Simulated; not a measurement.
All-electron atom: Rn LXXV in [Ne] 3s2. All-electron calculation, scalar-relativistic Kohn-Sham, BLYP, spin-polarised, spherical densities, finite nucleus; Fermi nuclear charge, rms radius 5.6915 fm. Program: a radial shooting solver on a logarithmic mesh with Libxc functionals.

Unscreened Slater integrals over Kohn-Sham orbitals (cm^-1). They are taken over the spin-up orbitals. Empty in this configuration: 3p.

integral,value
"F0(3s,3s)",1307900
"F0(3s,2p)",1705800
"G1(3s,2p)",183620
"F0(3s,2s)",1681200
"G0(3s,2s)",149280
"F0(3s,1s)",1997900
"G0(3s,1s)",113280
"F0(3s,3p)",1310400
"G1(3s,3p)",848460
"F0(2p,2p)",3505700
"F2(2p,2p)",1652800
"F0(2p,2s)",3305000
"G1(2p,2s)",1911000
"F0(2p,1s)",4793200
"G1(2p,1s)",913170
"F0(2p,3p)",1740800
"F2(2p,3p)",457730
"G0(2p,3p)",185040
"G2(2p,3p)",205670
"F0(2s,2s)",3182800
"F0(2s,1s)",4541300
"G0(2s,1s)",483640
"F0(2s,3p)",1701000
"G1(2s,3p)",146670
"F0(1s,1s)",1.3967e+07
"F0(1s,3p)",2038800
"G1(1s,3p)",234870
"F0(3p,3p)",1316500
"F2(3p,3p)",654350

Time and hardware: the calculation behind this took 0.1 s of wall time on one thread (processor not recorded).
